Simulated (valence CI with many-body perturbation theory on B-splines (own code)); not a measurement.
# Hyperfine factors and g values of Cm¹⁵⁺

Level of theory: valence CI with perturbative core correlation (CI+MBPT): three valence electrons over a frozen Dirac-Fock core [Xe] 4f14 5d10, radial functions for each j: 8 s, 8 p, 9 d, 9 f, 6 g, 3 h, 2 i, with the one-electron correlation potential Σ1 (screened to all orders), the two-electron term Σ2, the three-electron term Σ3, Breit, model QED; selected single and double excitations, second order for the rest (own B-spline code, finite nucleus).

No measured levels were compared; by estimate terms of the open shell hold to a few per cent of their energy, and close levels can change places; configurations with another count of f electrons can be misplaced by thousands of cm⁻¹. Core correlation moves these levels by up to 15000 cm⁻¹, and in measured spectra 5 to 20 % of such shifts remained as error; rates that hang on mixing are uncertain with them. The lowest computed level is not the ground level that NIST lists (2F°5/2, for many ions itself from theory).

A/g_I is the dipole constant over the nuclear g factor μ/I (μ in nuclear magnetons, uniformly magnetised nucleus), B/Q the quadrupole constant per barn. Both hold the static response of the core; the bare values leave it out. Large factors of s and p1/2 electrons are usually good to 5 to 10 %; those of open d and f shells near neutrality can be off by tens of per cent, and small factors of p3/2, d and f electrons come from cancelling terms and can be off by a factor of two or in sign, in half-filled shells by more. B is blank for J = 1/2, where it vanishes, and for nearly pure S terms. Energies count from the lowest level.

Levels are named by their leading jj configuration (3d3/2^4 stands for four electrons in 3d with j = 3/2), which in mixed levels can hold well under half, so a name can repeat and another be missing. Letters in brackets count levels of one name in rising energy.

```
                      Level  E (cm⁻¹)      g  A/g_I (MHz)  A/g_I bare  B/Q (MHz/b)  B/Q bare
         (6s^2 6p1/2) J=1/2         0  0.665       150000      141000                       
         (5f5/2 6s^2) J=5/2     38619  0.855         1290        1500         2800      2060
         (5f7/2 6s^2) J=7/2     55016  1.142          918        1250         3340      2250
         (6s^2 6p3/2) J=3/2    181450  1.333         8200        7020        20900     19000
         (6s 6p1/2^2) J=1/2    218620  2.210       449000      421000                       
 (5f5/2 6s 6p1/2) J=5/2 [a]    231410  0.722       -25700      -23900         1590       939
     (5f5/2 6s 6p1/2) J=7/2    244780  1.035        63100       59500        -2790     -3130
     (5f5/2 6s 6p1/2) J=3/2    248480  0.615      -114000     -107000         -950     -1060
 (5f5/2 6s 6p1/2) J=5/2 [b]    250770  1.069        47200       44700         5510      4780
 (5f7/2 6s 6p1/2) J=7/2 [a]    252690  1.230        40000       38000          592      -151
     (5f7/2 6s 6p1/2) J=9/2    263590  1.199        64700       61200        -5000     -5290
 (5f7/2 6s 6p1/2) J=7/2 [b]    271160  1.005        -3960       -3290         5710      4630
     (5f7/2 6s 6p1/2) J=5/2    271240  1.022       -66900      -62400         -878     -1370
         (5f5/2^2 6s) J=7/2    277510  0.714       -42600      -40000         2650      1960
         (5f5/2^2 6s) J=9/2    282250  0.979        30200       28600         2130      1470
         (5f5/2^2 6s) J=3/2    286730  0.448       -87400      -82700         -559      -442
         (5f5/2^2 6s) J=5/2    290330  1.042        50800       47900         -604      -485
(5f5/2 5f7/2 6s) J=11/2 [a]    292740  1.129        32900       31300         2860      1890
 (5f5/2 5f7/2 6s) J=7/2 [a]    297470  1.214        39200       37400         -331      -336
 (5f5/2 5f7/2 6s) J=9/2 [a]    298910  1.153        26100       25100          665       220
        (5f7/2^2 6s) J=13/2    302700  1.220        34900       33400         3610      2320
 (5f5/2 5f7/2 6s) J=9/2 [b]    304720  1.035         8170        8040         1820      1270
 (5f5/2 5f7/2 6s) J=5/2 [a]    307950  1.081         6230        6310         -644      -525
 (5f5/2 5f7/2 6s) J=7/2 [b]    308280  0.942       -30900      -28700          425       184
         (5f5/2^2 6s) J=1/2    312670  2.593       322000      306000                       
 (5f5/2 5f7/2 6s) J=3/2 [a]    314840  1.431        29400       28500         1320       891
 (5f5/2 5f7/2 6s) J=5/2 [b]    315820  1.221        60900       57600        -1440     -1040
         (5f7/2^2 6s) J=9/2    316760  1.156        48500       45800         22.5     -22.4
(5f5/2 5f7/2 6s) J=11/2 [b]    317050  1.032       -26700      -24500         4360      2930
 (5f5/2 5f7/2 6s) J=3/2 [b]    320940  1.136        14800       14200         -802      -513
    (5f5/2 5f7/2 6s) J=13/2    325580  1.086        35300       33400         6140      4240
         (5f7/2^2 6s) J=7/2    326360  1.099       -40200      -37000         -741      -550
        (5f7/2^2 6s) J=11/2    328190  0.982       -31600      -29400         5080      3480
         (5f7/2^2 6s) J=5/2    332190  1.340        88500       83600        -1970     -1270
     (5f5/2 5f7/2 6s) J=1/2    333020  0.796       -23400      -23500                       
         (5f7/2^2 6s) J=3/2    343480  1.251       -73600      -67600        -1820     -1260
         (5f7/2^2 6s) J=1/2    368610  1.959       440000      413000                       
 (6s 6p1/2 6p3/2) J=3/2 [a]    374360  1.653        98000       91000        17100     15500
     (6s 6p1/2 6p3/2) J=5/2    391950  1.345       123000      115000        10800      9710
 (6s 6p1/2 6p3/2) J=3/2 [b]    411010  0.919       -13100      -12700         8840      8070
```

Time and hardware: the run behind this took 4.9 min of wall time on one thread of AMD EPYC 7R43 (Zen 3). The host was shared, so the time is rough.
